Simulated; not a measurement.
# Molecular dynamics of CH5ClFNSi

Input file:

```yaml
crystal:
  periodic: [false, false, false]
  atoms:
    - { symbol: "N", position_ang: [-0.358769, 1.11866, 1.231486] }
    - { symbol: C, position_ang: [-0.121737, -0.347043, 0.814745] }
    - { symbol: F, position_ang: [0.852572, -0.900535, 1.670239] }
    - { symbol: Si, position_ang: [0.392067, -0.625432, -1.054684] }
    - { symbol: Cl, position_ang: [-0.796304, 0.700402, -2.2065] }
    - { symbol: H, position_ang: [0.46865, 1.663116, 0.817194] }
    - { symbol: H, position_ang: [-1.153426, 1.429871, 0.580436] }
    - { symbol: H, position_ang: [-1.117147, -0.853607, 0.982088] }
    - { symbol: H, position_ang: [1.785639, -0.258829, -1.288875] }
    - { symbol: H, position_ang: [0.131657, -1.977603, -1.543129] }
basis:
  gaussian: { orbitals: STO-3G }
hamiltonian:
  xc: pbe
md:
  timestep: 0.25
  n_steps: 162
  ensemble: nvt_langevin
  temperature: 300.0
  initial_velocities: maxwell_boltzmann
  seed: 286025
  friction: 0.01
scf:
  lower_state_search: "off"
```

Run as:

```bash
$ dft run input.yaml --threads 1 --pin off --max-ram 2048MiB --backend cpu --events-out ev --progress --plain --runs-dir out
```

It starts from a relaxed structure.

Output, in part (one step line in 3, the closing report, with atoms numbered from 0):

```
md step     0: t =     0.00 fs  T =   270.0 K  F+E_penalty+E_count = -25410.69717450 eV  E_kin = 0.349002 eV  (14 SCF iters)
md step     3: t =     0.75 fs  T =   263.1 K  F+E_penalty+E_count = -25410.68885502 eV  E_kin = 0.340123 eV  (12 SCF iters)
md step     6: t =     1.50 fs  T =   272.3 K  F+E_penalty+E_count = -25410.66442937 eV  E_kin = 0.351921 eV  (12 SCF iters)
md step     9: t =     2.25 fs  T =   244.6 K  F+E_penalty+E_count = -25410.63218413 eV  E_kin = 0.316179 eV  (12 SCF iters)
md step    12: t =     3.00 fs  T =   203.7 K  F+E_penalty+E_count = -25410.60034953 eV  E_kin = 0.263362 eV  (12 SCF iters)
md step    15: t =     3.75 fs  T =   175.7 K  F+E_penalty+E_count = -25410.57632379 eV  E_kin = 0.227091 eV  (12 SCF iters)
md step    18: t =     4.50 fs  T =   186.5 K  F+E_penalty+E_count = -25410.56231140 eV  E_kin = 0.241056 eV  (12 SCF iters)
md step    21: t =     5.25 fs  T =   193.5 K  F+E_penalty+E_count = -25410.55132257 eV  E_kin = 0.250074 eV  (13 SCF iters)
md step    24: t =     6.00 fs  T =   160.7 K  F+E_penalty+E_count = -25410.53681741 eV  E_kin = 0.207690 eV  (13 SCF iters)
md step    27: t =     6.75 fs  T =   143.9 K  F+E_penalty+E_count = -25410.51786625 eV  E_kin = 0.185975 eV  (13 SCF iters)
md step    30: t =     7.50 fs  T =   111.3 K  F+E_penalty+E_count = -25410.49849938 eV  E_kin = 0.143897 eV  (13 SCF iters)
md step    33: t =     8.25 fs  T =   112.4 K  F+E_penalty+E_count = -25410.48635279 eV  E_kin = 0.145309 eV  (13 SCF iters)
md step    36: t =     9.00 fs  T =   109.1 K  F+E_penalty+E_count = -25410.48551657 eV  E_kin = 0.141048 eV  (13 SCF iters)
md step    39: t =     9.75 fs  T =   122.2 K  F+E_penalty+E_count = -25410.49442041 eV  E_kin = 0.157998 eV  (12 SCF iters)
md step    42: t =    10.50 fs  T =   117.1 K  F+E_penalty+E_count = -25410.50863918 eV  E_kin = 0.151332 eV  (12 SCF iters)
md step    45: t =    11.25 fs  T =   141.7 K  F+E_penalty+E_count = -25410.52680218 eV  E_kin = 0.183118 eV  (12 SCF iters)
md step    48: t =    12.00 fs  T =   167.8 K  F+E_penalty+E_count = -25410.54183377 eV  E_kin = 0.216953 eV  (12 SCF iters)
md step    51: t =    12.75 fs  T =   183.2 K  F+E_penalty+E_count = -25410.55190436 eV  E_kin = 0.236821 eV  (12 SCF iters)
md step    54: t =    13.50 fs  T =   187.1 K  F+E_penalty+E_count = -25410.55548345 eV  E_kin = 0.241813 eV  (12 SCF iters)
md step    57: t =    14.25 fs  T =   195.5 K  F+E_penalty+E_count = -25410.55100019 eV  E_kin = 0.252646 eV  (12 SCF iters)
md step    60: t =    15.00 fs  T =   186.7 K  F+E_penalty+E_count = -25410.54658840 eV  E_kin = 0.241302 eV  (13 SCF iters)
md step    63: t =    15.75 fs  T =   206.1 K  F+E_penalty+E_count = -25410.54446698 eV  E_kin = 0.266389 eV  (13 SCF iters)
md step    66: t =    16.50 fs  T =   215.1 K  F+E_penalty+E_count = -25410.55157786 eV  E_kin = 0.278030 eV  (13 SCF iters)
md step    69: t =    17.25 fs  T =   245.2 K  F+E_penalty+E_count = -25410.56667254 eV  E_kin = 0.317005 eV  (13 SCF iters)
md step    72: t =    18.00 fs  T =   237.1 K  F+E_penalty+E_count = -25410.58040391 eV  E_kin = 0.306537 eV  (12 SCF iters)
md step    75: t =    18.75 fs  T =   243.2 K  F+E_penalty+E_count = -25410.58425191 eV  E_kin = 0.314414 eV  (13 SCF iters)
md step    78: t =    19.50 fs  T =   228.5 K  F+E_penalty+E_count = -25410.57126701 eV  E_kin = 0.295407 eV  (13 SCF iters)
md step    81: t =    20.25 fs  T =   206.4 K  F+E_penalty+E_count = -25410.54817976 eV  E_kin = 0.266854 eV  (13 SCF iters)
md step    84: t =    21.00 fs  T =   193.4 K  F+E_penalty+E_count = -25410.52264544 eV  E_kin = 0.250047 eV  (13 SCF iters)
md step    87: t =    21.75 fs  T =   191.2 K  F+E_penalty+E_count = -25410.51070693 eV  E_kin = 0.247165 eV  (13 SCF iters)
md step    90: t =    22.50 fs  T =   199.5 K  F+E_penalty+E_count = -25410.51596793 eV  E_kin = 0.257844 eV  (12 SCF iters)
md step    93: t =    23.25 fs  T =   219.5 K  F+E_penalty+E_count = -25410.52925600 eV  E_kin = 0.283699 eV  (13 SCF iters)
md step    96: t =    24.00 fs  T =   222.9 K  F+E_penalty+E_count = -25410.53885366 eV  E_kin = 0.288066 eV  (13 SCF iters)
md step    99: t =    24.75 fs  T =   246.4 K  F+E_penalty+E_count = -25410.53718032 eV  E_kin = 0.318523 eV  (13 SCF iters)
md step   102: t =    25.50 fs  T =   210.7 K  F+E_penalty+E_count = -25410.51947638 eV  E_kin = 0.272293 eV  (13 SCF iters)
md step   105: t =    26.25 fs  T =   186.4 K  F+E_penalty+E_count = -25410.49043777 eV  E_kin = 0.240889 eV  (13 SCF iters)
md step   108: t =    27.00 fs  T =   153.6 K  F+E_penalty+E_count = -25410.46086485 eV  E_kin = 0.198496 eV  (13 SCF iters)
md step   111: t =    27.75 fs  T =   143.3 K  F+E_penalty+E_count = -25410.43936621 eV  E_kin = 0.185233 eV  (13 SCF iters)
md step   114: t =    28.50 fs  T =   130.6 K  F+E_penalty+E_count = -25410.42708089 eV  E_kin = 0.168787 eV  (13 SCF iters)
md step   117: t =    29.25 fs  T =   126.4 K  F+E_penalty+E_count = -25410.42390360 eV  E_kin = 0.163448 eV  (13 SCF iters)
md step   120: t =    30.00 fs  T =   152.4 K  F+E_penalty+E_count = -25410.42956865 eV  E_kin = 0.197036 eV  (13 SCF iters)
md step   123: t =    30.75 fs  T =   162.4 K  F+E_penalty+E_count = -25410.43289786 eV  E_kin = 0.209909 eV  (13 SCF iters)
md step   126: t =    31.50 fs  T =   158.3 K  F+E_penalty+E_count = -25410.42970786 eV  E_kin = 0.204653 eV  (13 SCF iters)
md step   129: t =    32.25 fs  T =   156.3 K  F+E_penalty+E_count = -25410.42184556 eV  E_kin = 0.201971 eV  (13 SCF iters)
md step   132: t =    33.00 fs  T =   150.7 K  F+E_penalty+E_count = -25410.41579268 eV  E_kin = 0.194760 eV  (13 SCF iters)
md step   135: t =    33.75 fs  T =   160.1 K  F+E_penalty+E_count = -25410.42315224 eV  E_kin = 0.206945 eV  (13 SCF iters)
md step   138: t =    34.50 fs  T =   179.4 K  F+E_penalty+E_count = -25410.43900912 eV  E_kin = 0.231942 eV  (13 SCF iters)
md step   141: t =    35.25 fs  T =   205.6 K  F+E_penalty+E_count = -25410.46002023 eV  E_kin = 0.265717 eV  (13 SCF iters)
md step   144: t =    36.00 fs  T =   252.2 K  F+E_penalty+E_count = -25410.48231261 eV  E_kin = 0.325973 eV  (13 SCF iters)
md step   147: t =    36.75 fs  T =   253.3 K  F+E_penalty+E_count = -25410.49146981 eV  E_kin = 0.327411 eV  (13 SCF iters)
md step   150: t =    37.50 fs  T =   254.7 K  F+E_penalty+E_count = -25410.48865108 eV  E_kin = 0.329168 eV  (12 SCF iters)
md step   153: t =    38.25 fs  T =   221.7 K  F+E_penalty+E_count = -25410.47538460 eV  E_kin = 0.286570 eV  (12 SCF iters)
md step   156: t =    39.00 fs  T =   222.6 K  F+E_penalty+E_count = -25410.46373674 eV  E_kin = 0.287795 eV  (12 SCF iters)
md step   159: t =    39.75 fs  T =   228.0 K  F+E_penalty+E_count = -25410.46067317 eV  E_kin = 0.294739 eV  (12 SCF iters)
md step   162: t =    40.50 fs  T =   238.8 K  F+E_penalty+E_count = -25410.46929850 eV  E_kin = 0.308695 eV  (13 SCF iters)
Total energy: -25410.46931912 eV, -933.8175236431 hartree
Atom 0 at    -0.311262     1.096167     1.143362 Å, force     1.413471    -0.404771    -0.077105 eV/Å
Atom 1 at    -0.065969    -0.399674     0.810365 Å, force    -0.459316     0.589838    -2.041897 eV/Å
Atom 2 at     0.886348    -0.881101     1.659269 Å, force     0.809661    -0.724741     0.996314 eV/Å
Atom 3 at     0.402460    -0.784270    -1.177493 Å, force     0.881265     0.990035     0.773578 eV/Å
Atom 4 at    -0.777007     0.729968    -2.093531 Å, force    -0.092243    -0.083771    -0.189555 eV/Å
Atom 5 at     0.633119     1.539714     0.802686 Å, force    -0.859327    -0.017543     0.326958 eV/Å
Atom 6 at    -0.962889     1.373102     0.354464 Å, force    -0.396759     0.369972    -0.574392 eV/Å
Atom 7 at    -1.074277    -0.883768     0.910104 Å, force    -0.143402    -0.280655     0.399095 eV/Å
Atom 8 at     1.819885    -0.469723    -1.629969 Å, force    -1.106891    -0.388490     0.456306 eV/Å
Atom 9 at    -0.027500    -2.085772    -1.679412 Å, force    -0.046459    -0.049873    -0.069302 eV/Å
Dipole moment:     0.299753    -0.406341    -0.044009 e Å
```

The run went to its last step. The mean temperature of the second half is 36 % below the set value. A run of 0.041 ps of so small a system gives no equilibrium averages. Limits of this set-up: minimal basis.

The same pairs are bonded in the first frame and the last. Pairs count as bonded within 1.25 times the sum of covalent radii (0.12 Å more for H–H).

Last frame:

```xyz
10
Properties=species:S:1:pos:R:3
N -0.311 1.096 1.143
C -0.066 -0.400 0.810
F 0.886 -0.881 1.659
Si 0.403 -0.784 -1.177
Cl -0.777 0.730 -2.094
H 0.633 1.540 0.803
H -0.963 1.373 0.354
H -1.074 -0.884 0.910
H 1.820 -0.470 -1.630
H -0.028 -2.086 -1.679
```

Run time: 8.7 min on 1 thread of Intel(R) Xeon(R) Processor @ 2.50GHz (Skylake/Cascade Lake), on a shared host, peak memory 0.092 GiB.
